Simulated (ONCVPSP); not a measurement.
# PBEsol ONCV dataset for neptunium, fully relativistic all-electron reference.

ONCVPSP 4.0.1 input, shortened (lines: element, Z, core and valence counts, functional; n l f; lmax; l rc ep ncon nbas qcut; lloc lpopt rc5 dvloc0; l nproj debl; icmod fcfact rcfact), PBEsol, fully relativistic:

```
  Np 93.00   13    5  -116133      upf
    1    0    2.00
    2    0    2.00
    2    1    6.00
    3    0    2.00
    3    1    6.00
    3    2   10.00
    4    0    2.00
    4    1    6.00
    4    2   10.00
    4    3   14.00
    5    0    2.00
    5    1    6.00
    5    2   10.00
    5    3    4.00
    6    0    2.00
    6    1    6.00
    6    2    2.00
    7    0    1.00
    3
    0    2.20    0.00    3    6    5.60
    1    1.90    0.00    4    9    5.00
    2    3.00    0.00    4    9    3.70
    3    1.70    0.00    5    9    8.50
    4    3    1.10    6.00
    0    2    0.40
    1    3    3.90
    2    1    2.00
    3    2    1.20
    1    0.75    0.00
```

Open shells are filled in proportion to 2j + 1.

All-electron outer shells of the reference configuration (PBEsol, scalar-relativistic, ld1.x):

| shell | level (eV) | outermost node (bohr) | outermost maximum (bohr) |
| --- | --- | --- | --- |
| 5d | -103.80 | 0.42 | 0.78 |
| 6s | -49.16 | 0.76 | 1.32 |
| 6p | -23.23 | 0.87 | 1.58 |
| 7s | -4.02 | 1.71 | 3.46 |
| 5f | -3.49 | 0.43 | 1.02 |
| 6d | -1.84 | 1.05 | 2.41 |

**Question.** Does the generator finish with these settings?

**Answer.** Yes, a potential is produced and its reference levels are reproduced.

**Question.** Estimate the cutoffs (Ha) at which the residual kinetic energy of the hardest occupied pseudo-wave falls to 1 and 0.1 mHa per electron.

**Answer.** 37 Ha and 103 Ha.

**Question.** What does a ghost test show?

**Answer.** Ghosts flagged at negative energy: s at -29.7 eV; GHOST(+) flagged for p3/2 at 243.5 eV, p1/2 at 295.3 eV. A true bound ghost makes a file unfit for plane-wave use.

**Question.** Which valence shell sets the plane-wave cutoff?

**Answer.** 5f: 37 Ha for 1 mHa per electron, against 12 Ha for 6p.

**Question.** Tests: 5f4 6s2 6p6 6d1 7s2; 5f4 6s2 6p6 6d1 7s1; 5f4 6s2 6p6 6d1 7s0; 5f3 6s2 6p6 6d2 7s2. Which has the largest error in its energy relative to the reference configuration, and how large is it?

**Answer.** 5f3 6s2 6p6 6d2 7s2, with +15 meV (all-electron minus pseudo) on +0.91 eV.

Timing: the ONCVPSP run behind this took 13 s of wall time on one thread (processor not recorded).
